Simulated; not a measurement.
A set of 12 reactions (hydrogenolysis), with CCSD(T)/CBS values in kJ/mol:

```json
{"reaction": "`N[SiH](Br)CF` + H₂ → `N[SiH2]CF` + HBr", "ΔE": "93.9"}
{"reaction": "`F[SiH2]N([SiH3])[SiH3]` + H₂ → `F[SiH3]` + `[SiH3]N[SiH3]`", "ΔE": "63.8"}
{"reaction": "`[BH2][AlH][O][SiH3]` + H₂ → `[AlH2][O][SiH3]` + BH₃", "ΔE": "-44.6"}
{"reaction": "`CS[SiH](F)Cl` + H₂ → `F[SiH2]Cl` + CH₃SH", "ΔE": "48.7"}
{"reaction": "`CN(C)B[SiH3]` + H₂ → `BN(C)C` + SiH₄", "ΔE": "-37.1"}
{"reaction": "`OC1CCCC1` + H₂ → `C1CCCC1` + H₂O", "ΔE": "-95.2"}
{"reaction": "`N[SiH](Br)CF` + H₂ → `FC[SiH2]Br` + NH₃", "ΔE": "43.6"}
{"reaction": "`COB1C[SiH2]1` + H₂ → `B1C[SiH2]1` + CH₃OH", "ΔE": "110.6"}
{"reaction": "`CC(Cl)BS` + H₂ → `CCBS` + HCl", "ΔE": "-74.9"}
{"reaction": "`CNBCBr` + H₂ → `BCBr` + CH₃NH₂", "ΔE": "121.6"}
{"reaction": "`CCC(C)Br` + H₂ → `CC(C)Br` + CH₄", "ΔE": "-65.4"}
{"reaction": "`BC(=C)NCF` + H₂ → `C=CNCF` + BH₃", "ΔE": "15.3"}
```

Program: an electronic-structure code. Geometries: PBE0-D4/def2-TZVP. ΔE: electronic, gas phase. CCSD(T)/CBS is the MP2 limit (def2-TZVPP, def2-QZVPP) plus CCSD(T) − MP2 in def2-TZVPP, frozen cores. This one scheme is used for every species. DFT in def2-TZVPP. B3LYP here is the variant with VWN-RPA as its local correlation; programs differ in this. For Br outer-core shells are correlated without core-valence functions, which leaves a few kJ/mol of doubt a bond. Scalar relativity is left out up to krypton. One conformer a species, not always the lowest. Close contacts that the SMILES don't draw, and that count in the energies: Br···B 2.32 Å in `BCBr`.

Give the mean, mean absolute and largest difference (level minus CCSD(T)/CBS, kJ/mol) for: PBE-D4, r2SCAN-D4, PBE0-D4, B3LYP-D4, B2PLYP, r2SCAN, PBE0, HF/def2-TZVPP, MP2/def2-TZVPP, CCSD(T)/def2-TZVPP, HF/def2-QZVPP, SCS-MP2/def2-QZVPP, HF/CBS(def2), CCSD/CBS(def2). (An estimate is asked.)

The program gave:
```tsv
level	mean	mean absolute	largest
PBE-D4	5.0	5.8	12.2
r2SCAN-D4	4.1	4.7	9.1
PBE0-D4	0.7	2.9	5.3
B3LYP-D4	0.7	3.3	7.4
B2PLYP	-5.4	5.8	-11.1
r2SCAN	2.3	3.6	7.9
PBE0	-5.2	5.6	-14.8
HF/def2-TZVPP	-22.4	22.4	-36.7
MP2/def2-TZVPP	2.2	3.5	-5.5
CCSD(T)/def2-TZVPP	-2.0	2.7	-7.2
HF/def2-QZVPP	-22.6	22.6	-37.1
SCS-MP2/def2-QZVPP	-2.3	2.6	-8.3
HF/CBS(def2)	-22.7	22.7	-37.1
CCSD/CBS(def2)	-4.8	4.8	-7.3
```

The largest T1 diagnostic in the set is 0.014, for `COB1C[SiH2]1` (customary mark 0.02).

CCSD(T)/CBS is a level of theory with its own doubt, and the functionals carry their triple-zeta basis error, so these figures describe this set and don't rank the functionals.

Wall times of runs on species here (2 to 16 atoms): PBE-D4/def2-TZVPP single point (35 runs), 0.1 to 6.5 s each on 2 to 4 threads, plus one NVIDIA H100 GPU for 2 of the runs; r2SCAN-D4/def2-TZVPP single point (35 runs), 0.2 to 10 s each on 2 to 4 threads, plus one NVIDIA H100 GPU for 2 of the runs; CCSD(T)/def2-TZVPP single point (35 runs), 0.1 s to 13 min each on 2 to 4 threads, plus one NVIDIA H100 GPU for 4 of the runs; PBE0-D4/def2-TZVP vibrational analysis (29 runs), 0.15 s to 5 min each on 2 to 4 threads, plus one NVIDIA H100 GPU for 2 of the runs. They ran on various AMD EPYC, Arm Neoverse and Intel Xeon processors (where recorded). Some hosts and some GPUs were shared with other jobs. The program was a development build.
